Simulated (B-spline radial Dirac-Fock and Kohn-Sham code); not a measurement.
## Compton profile of Ts

System: the free tennessine atom in the configuration 1s2 2s2 2p6 3s2 3p6 3d10 4s2 4p6 4d10 4f14 5s2 5p6 5d10 5f14 6s2 6p6 6d10 7s2 7p5 (predicted ground configuration).

The run's input, task.json:

```json
{"items": [{
  "Z": 117,
  "q": 0,
  "cfg": [[1, 0, 2], [2, 0, 2], [2, 1, 6], [3, 0, 2], [3, 1, 6], [3, 2, 10], [4, 0, 2], [4, 1, 6], [4, 2, 10], [4, 3, 14], [5, 0, 2], [5, 1, 6], [5, 2, 10], [5, 3, 14], [6, 0, 2], [6, 1, 6], [6, 2, 10], [7, 0, 2], [7, 1, 5]],
  "A": 294,
  "rrms": 6.1289,
  "do": ["scatter"],
  "s": [0.0, 0.05, 0.1, 0.15, 0.2, 0.25, 0.3, 0.35, 0.4, 0.45, 0.5, 0.6, 0.7, 0.8, 0.9, 1.0, 1.1, 1.2, 1.4, 1.6, 1.8, 2.0, 2.5, 3.0, 3.5, 4.0, 5.0, 6.0],
  "pz": [0, 0.1, 0.2, 0.3, 0.4, 0.5, 0.6, 0.8, 1.0, 1.2, 1.4, 1.6, 1.8, 2.0, 2.5, 3.0, 4.0, 5.0, 7.0, 10.0, 15.0, 20.0, 30.0, 40.0, 60.0, 100.0],
  "hv_scatter": [1000, 2000, 5000, 8047.8, 10000, 17479.3, 20000, 30000, 50000, 100000, 200000, 500000, 1000000]
}]}
```

Command: `python xray_run.py task.json out`

Ground-state iterations (step, energy in Ha, error):

```
  1 -53480.42717317 1.08e+01
  2 -53491.54740793 5.98e-01
  3 -53492.21056902 2.28e-01
  4 -53492.26860091 9.67e-02
  5 -53492.27661606 1.70e-02
  6 -53492.27731323 2.18e-03
  7 -53492.27733889 2.68e-04
  8 -53492.27734040 8.21e-05
  9 -53492.27734069 3.31e-05
 10 -53492.27734072 2.64e-06
 11 -53492.27734072 2.40e-07
```

These are calculated numbers from an atomic code on a B-spline grid; the model is the impulse approximation on Dirac-Fock densities. pz is in atomic units of momentum; subshell profiles are per electron, for a selection of subshells; open shells are spread over both j values by their weights.

```
 pz   J total  J 1s1/2   J 2p3/2   J 7p3/2
0.4     12.68  0.00471    0.0115     0.600
0.5     11.95  0.00471    0.0115     0.471
0.6     11.20  0.00471    0.0115     0.344
0.8     9.946  0.00471    0.0115     0.154
  1     9.083  0.00471    0.0115    0.0611
1.2     8.473  0.00471    0.0115    0.0279
1.4     7.964  0.00471    0.0115    0.0201
1.6     7.474  0.00471    0.0115    0.0194
1.8     6.984  0.00471    0.0115    0.0190
  2     6.505  0.00471    0.0115    0.0172
2.5     5.478  0.00470    0.0115   0.00964
  3     4.773  0.00470    0.0115   0.00416
  4     3.933  0.00470    0.0115   0.00173
  5     3.237  0.00469    0.0115   0.00156
  7     2.108  0.00468    0.0115  0.000416
 10     1.370  0.00465    0.0114  0.000215
 15    0.7781  0.00457    0.0111  4.61e-05
 20    0.4631  0.00448    0.0104  2.69e-05
 30    0.1975  0.00421   0.00814  7.57e-06
 40   0.09983  0.00388   0.00557  2.07e-06
 60   0.03473  0.00313   0.00209  1.51e-06
100  0.009183  0.00184  0.000273    < 1e-6
```

Task: What is the peak value J(0), and which subshell contributes most to it?

Result: J(0) = 13.96. The 7p3/2 subshell gives the largest part, 19 %.

Mean momentum ⟨p⟩ by subshell (a.u.): 1s1/2 201, 2s1/2 70.4, 2p1/2 89.8, 2p3/2 55.3, 3s1/2 32.0, 3p1/2 38.1, 3p3/2 28.0, 3d3/2 33.5, 3d5/2 31.4, 4s1/2 17.1, 4p1/2 19.3, 4p3/2 15.4, 4d3/2 17.5, 4d5/2 16.6, 4f5/2 18.6, 4f7/2 18.2, 5s1/2 9.30, 5p1/2 10.1, 5p3/2 8.27, 5d3/2 8.80, 5d5/2 8.38, 5f5/2 8.31, 5f7/2 8.12, 6s1/2 4.63, 6p1/2 4.84, 6p3/2 3.72, 6d3/2 3.44, 6d5/2 3.20, 7s1/2 1.73, 7p1/2 1.67, 7p3/2 1.06.
